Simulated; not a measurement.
Results of a calculation; reference values are marked as such.
Task: Code: a radial shooting solver on a logarithmic mesh with Libxc functionals. Model: scalar-relativistic Kohn-Sham, LDA (Slater exchange, VWN5 correlation), spin-polarised, spherical densities, finite nucleus; open shells are filled with parallel spins first (spin-orbit coupling, left out, can overturn this in heavy ions); Fermi nuclear charge, rms radius of each element as measured or else 0.836 A^(1/3) + 0.57 fm. Response by self-consistent Sternheimer equations with the Hartree and adiabatic LDA kernel, the relativistic mass of each level held fixed and spin-orbit coupling left out. For heavy and open-shell atoms this level of theory can miss by tens of per cent. Rank O+, In2+, Be2+, Ne, Pd, Po, Th+, F+ (NIST ground configurations) by static dipole polarisability, largest first.

Result: Th+ 81.90, Po 48.32, Pd 30.04, In2+ 12.71, Ne 3.055, O+ 2.641, F+ 1.888, Be2+ 0.05663 bohr^3.

Time and hardware: 8 timed runs behind this took 0.08 to 1.9 s of wall time each (median 0.61 s), on one thread (processor not recorded).
